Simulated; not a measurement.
Program: an electronic-structure code. Geometries: PBE0-D4/def2-TZVP. ΔE: electronic, gas phase. CBS: MP2 limit from def2 TZ/QZ plus the TZ coupled-cluster correction, frozen cores. This one scheme is used for every species. Functionals use def2-TZVPP. B3LYP here is the variant with VWN-RPA as its local correlation; programs differ in this. Each species was taken in one conformer, which may not be the lowest.

Reaction (ligand exchange at a B–C bond): `O=CCB(F)F` + `C=N` → `C=NB(F)F` + `CC=O`

`O=CCB(F)F`:

```xyz
9

O     0.688    0.764    2.055
C    -0.110    0.327    1.275
C     0.254   -0.511    0.085
B    -0.085    0.176   -1.283
F    -1.147    0.949   -1.421
F     0.660   -0.013   -2.351
H    -1.194    0.536    1.394
H     1.301   -0.809    0.135
H    -0.368   -1.418    0.112
```

`C=N`:

Z-matrix (Å, degrees):
```
C
N 1 1.261
H 1 1.096 2 124.9
H 1 1.092 2 118.8 3 -180.0
H 2 1.021 1 111.0 3 -0.0
```

`C=NB(F)F`:

Z-matrix (Å, degrees):
```
C
N 1 1.246
H 1 1.097 2 123.4
H 1 1.094 2 120.5 3 -180.0
B 2 1.401 1 142.5 3 -0.0
F 5 1.325 2 121.0 1 93.0
F 5 1.325 2 121.0 1 -93.0
```

`CC=O`:

Cartesian coordinates in Å:
```
C -0.052 0.643 0.021
C 0.039 -0.847 -0.016
O -0.830 -1.595 0.338
H 0.759 1.042 0.639
H -1.016 0.965 0.413
H 0.100 1.043 -0.987
H 1.000 -1.251 -0.408
```

```
             level  ΔE (kJ/mol)  difference from CCSD(T)/CBS
            PBE-D4        -60.4                         -5.0
         r2SCAN-D4        -61.9                         -6.5
          B3LYP-D4        -65.7                        -10.3
           ωB97X-V        -57.2                         -1.8
            B2PLYP        -62.9                         -7.5
               PBE        -61.4                         -6.0
            r2SCAN        -62.2                         -6.8
              PBE0        -61.0                         -5.6
             B3LYP        -67.1                        -11.7
     HF/def2-TZVPP        -66.3                        -10.9
    MP2/def2-TZVPP        -56.8                         -1.4
CCSD(T)/def2-TZVPP        -54.6                          0.8
    MP2/def2-QZVPP        -57.3                         -1.9
SCS-MP2/def2-QZVPP        -58.4                         -3.0
      HF/CBS(def2)        -66.4                        -11.0
     MP2/CBS(def2)        -57.6                         -2.2
       CCSD(T)/CBS        -55.4                            0
```

Largest T1 diagnostic among the species: 0.014.

In def2-TZVPP, CCSD(T) changes the Hartree–Fock value by +11.7 kJ/mol (the triples alone add +1.2 kJ/mol) and MP2 changes it by +9.4 kJ/mol.

CCSD(T)/CBS has its own doubt, a few kJ/mol and more with outer-core shells, so smaller differences from it don't rank the levels.

Wall times of runs on species here (5 to 9 atoms): PBE0-D4/def2-TZVPP single point (4 runs), 0.75 to 2.4 s each; B3LYP-D4/def2-TZVPP single point (4 runs), 0.95 to 3.6 s each; wB97X-V/def2-TZVPP single point (4 runs), 2 to 6.5 s each; MP2/def2-QZVPP single point (2 runs), 14 to 19 s each; PBE0-D4/def2-TZVP vibrational analysis (3 runs), 11 to 74 s each; CCSD(T)/def2-TZVPP single point (4 runs), 2.5 s to 2.8 min each. They ran on 2 to 4 threads of Arm Neoverse V1 or Arm Neoverse V2 (where recorded). Some hosts were shared, so the times are rough. The program was a development build.
